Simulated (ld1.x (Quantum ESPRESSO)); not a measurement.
# Pseudopotential generation for niobium: PAW, Wu–Cohen, scalar-relativistic.

```
Element                 : niobium
Generator               : ld1.x (Quantum ESPRESSO) 7.5
Type                    : PAW
Functional              : Wu–Cohen
Relativity              : scalar-relativistic
Frozen core             : [Kr]
Valence charge          : 5
Reference configuration : 4d3.5 5s0 5p0 (charge +1.5)
Partial waves           : 5s (bound, empty): rcut 2.25, rcutus 2.60 bohr; 5s channel at 2.2 Ry: rcut 2.25, rcutus 2.60 bohr; 5p (bound, empty): rcut 2.15, rcutus 2.55 bohr; 5p channel at -0.3 Ry: rcut 2.15, rcutus 2.55 bohr; 4d (bound): rcut 2.15, rcutus 2.75 bohr; 4d channel at -0.55 Ry: rcut 2.15, rcutus 2.75 bohr
Local potential         : all-electron potential smoothed inside 2.70 bohr (lloc = -2)
Core correction         : Bessel-smoothed model core, default radius (core density twice the valence density)
Augmentation charge     : PSQ, inside the norm-conserving radii
```

All-electron outer shells of the reference configuration (Wu–Cohen, scalar-relativistic, ld1.x):

| shell | level (eV) | outermost node (bohr) | outermost maximum (bohr) |
| --- | --- | --- | --- |
| 4p | -46.12 | 0.54 | 1.12 |
| 4d | -13.93 | 0.55 | 1.47 |
| 5s | -12.90 | 1.39 | 2.78 |
| 5p | -8.66 | 1.59 | 3.44 |

**Question.** Estimate the cutoffs (Ry, on a coarse ladder) from which the occupation-weighted sum of valence levels, in a spherical-Bessel basis at the reference potential, stays within 10 and 1 mRy of its value at 400 Ry.

**Answer.** 12 Ry and 18 Ry.

**Question.** Does the potential have ghost states?

**Answer.** Ghost state, extra bound levels that the all-electron valence spectrum of the same l lacks: p at -30.4 eV. A true bound ghost makes a file unfit for plane-wave use.

**Question.** Is the overlap operator S = 1 + Σ q|β⟩⟨β| positive definite (Bessel basis up to 400 Ry)?

**Answer.** Yes: its lowest eigenvalue is 0.75 (p channel).

Test run stopped at test 1 of 7 (negative rho).

Cost: the calculation behind this took 0.83 s on one thread (processor not recorded).
